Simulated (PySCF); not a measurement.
CH3F3GeO2Si

The system: CH3F3GeO2Si, a carbene (divalent C1, bonded to 2 O); neutral, singlet. The structure, one conformer, was relaxed in the gas phase by PBE0-D3(BJ)/def2-SVP. No frequency run checks that it is a minimum.

SMILES: F[Si](F)(F)O[C][O][GeH3]

Coordinates in Å:
```
C1      0.388    1.109    0.016
O2      0.436    1.028   -1.253
Ge3    -0.104   -0.498   -2.219
O4     -0.095   -0.056    0.529
Si5    -0.152    0.119    2.188
F6     -1.135    1.281    2.641
F7     -0.732   -1.258    2.737
F8      1.286    0.329    2.825
H9     -1.592   -0.732   -1.950
H10     0.173   -0.007   -3.640
H11     0.789   -1.672   -1.811
```

Shieldings: GIAO PBE0/pcSseg-1. Shifts are against computed references at the same level: C TMS (σ 184.4 ppm), H TMS (σ 31.27 ppm), Si TMS (σ 352.0 ppm). Core levels by delta-SCF with SCAN, pcX-2 on the ionised atom and pcseg-1 elsewhere, spin-free X2C (2p3/2 is the spin-free 2p value less a third of a first-order spin-orbit splitting); from the vacuum level, for chosen atoms.

(1) Give the NMR and core-level values of the distinct atoms.

(2) Which of O2, O4 holds its core electrons tightest, and by how much against the loosest?

(3) By CAM-B3LYP/def2-SVPD (TDDFT singlets, Tamm-Dancoff triplets, ionisation by delta-SCF), where does absorption start, and what does vertical ionisation take?

Answers

(1) 
| atoms | bonded to | σ (ppm) | δ (ppm) | core level (eV) |
| --- | --- | --- | --- | --- |
| C1 | 2 O | -118.5 | 302.9 | 1s 294.28 |
| O2 | 1 C + 1 Ge | 21.8 | - | 1s 539.59 |
| Ge3 | 1 O + 3 H | 1451.5 | - | - |
| O4 | 1 C + 1 Si | -17.8 | - | 1s 539.94 |
| Si5 | 3 F + 1 O | 451.4 | -99.4 | 2p3/2 110.99 |
| F6 | 1 Si | 324.4 | - | 1s 693.68 |
| F7 | 1 Si | 333.4 | - | - |
| F8 | 1 Si | 324.9 | - | - |
| H9 H10 H11 | 1 Ge | 26.01 | 5.26 | - |

Values are those of this one static structure, with the three H of a rotating XH3 group averaged; atoms that internal rotation interchanges would show their mean in an NMR spectrum.

The core-hole state of C1 is spin-contaminated (⟨S²⟩ 0.81 against 0.75 for a pure doublet), so that value and differences from it are less sure.

(2) O4 (bonded to 1 C + 1 Si), by 0.34 eV over O2 (bonded to 1 C + 1 Ge).

(3) The lowest singlet lies at 4.54 eV (f 0.014), the strongest of the first 6 at 6.23 eV (f 0.254), the lowest triplet at 2.78 eV; vertical ionisation takes 9.55 eV.

Shieldings and excitations lack spin-orbit coupling, which matters at and next to atoms heavier than Zn.
